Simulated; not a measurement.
Consider the formal hydrolysis of a Ge–O bond: `C[O][GeH]([F])[O]C` + H₂O → `C[O][GeH]([OH])[F]` + CH₃OH.

Computed with an electronic-structure code on PBE0-D4/def2-TZVP structures; ΔE is electronic, products minus reactants. CCSD(T)/CBS adds triple-zeta CCSD(T) − MP2 to the extrapolated MP2 energy (def2 sets, frozen cores). This one scheme is used for every species. Functionals use def2-TZVPP. B3LYP here is the variant with VWN-RPA as its local correlation; programs differ in this. For Ge outer-core shells are correlated without core-valence functions, which leaves a few kJ/mol of doubt a bond. Scalar relativity is left out up to krypton. Each species was taken in one conformer, which may not be the lowest.

Task: Is it downhill or uphill in electronic energy at CCSD(T)/CBS, and by how much? (Estimate.)

Result: Computed: Nearly level: ΔE = +0.5 kcal/mol.

Task: What do these levels give: B3LYP-D4, B2PLYP, PBE, r2SCAN, PBE0, B3LYP, SCS-MP2/def2-TZVPP, CCSD(T)/def2-TZVPP, SCS-MP2/def2-QZVPP, HF/CBS(def2), MP2/CBS(def2), CCSD/CBS(def2)? (Estimate.)

Result: the program gave: B3LYP-D4 -0.1, B2PLYP -0.7, PBE -1.4, r2SCAN -0.8, PBE0 -1.3, B3LYP -1.4, SCS-MP2/def2-TZVPP 0.0, CCSD(T)/def2-TZVPP 0.2, SCS-MP2/def2-QZVPP 0.2, HF/CBS(def2) -1.2, MP2/CBS(def2) 0.7, CCSD/CBS(def2) 0.3 kcal/mol.

Largest T1 diagnostic among the species: 0.012.

The D4 term adds +1.2 kcal/mol with B3LYP and +0.7 kcal/mol with PBE0; it sums over pairs of atoms, weighted by their polarisabilities, and B3LYP, whose exchange is more repulsive, gets the larger term. In def2-TZVPP, CCSD(T) changes the Hartree–Fock value by +1.6 kcal/mol (the triples alone add +0.2 kcal/mol) and MP2 changes it by +1.8 kcal/mol.

Wall times of runs on species here (3 to 13 atoms): PBE0-D4/def2-TZVPP single point (4 runs), 0.2 to 4 s each on 2 threads, plus one NVIDIA H100 GPU for one of the runs; CCSD(T)/def2-QZVPP single point (2 runs), 1.4 to 87 s each on 2 threads. The processor was AMD EPYC 7R13 (where recorded). Some hosts and some GPUs were shared, so the times are rough. The program was a development build.
